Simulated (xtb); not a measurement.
xtb input (GFN2-xTB):

```bash
xtb mol.xyz --gfn 2 --ohess tight --chrg -1 --uhf 0
```
mol.xyz:
```
5

C     -0.59813899    -0.22880134    -0.02679505
Si     1.12828322    -0.15503896     0.04371763
H     -1.24803226     0.58424169    -0.07092710
H     -1.16476298    -1.16393501    -0.03939972
H      1.86589978     1.06271548     0.05334871
```

End of the output:

```
optimized geometry written to: xtbopt.xyz

           -------------------------------------------------
          | TOTAL ENERGY               -5.425482661810 Eh   |
          | TOTAL ENTHALPY             -5.394342523344 Eh   |
          | TOTAL FREE ENERGY          -5.422545994259 Eh   |
          | GRADIENT NORM               0.000056132429 Eh/α |
          | HOMO-LUMO GAP               2.626909814249 eV   |
           -------------------------------------------------

------------------------------------------------------------------------
------------------------------------------------------------------------
 total:
 SCF:
 ANC optimizer:
 analytical hessian:
```
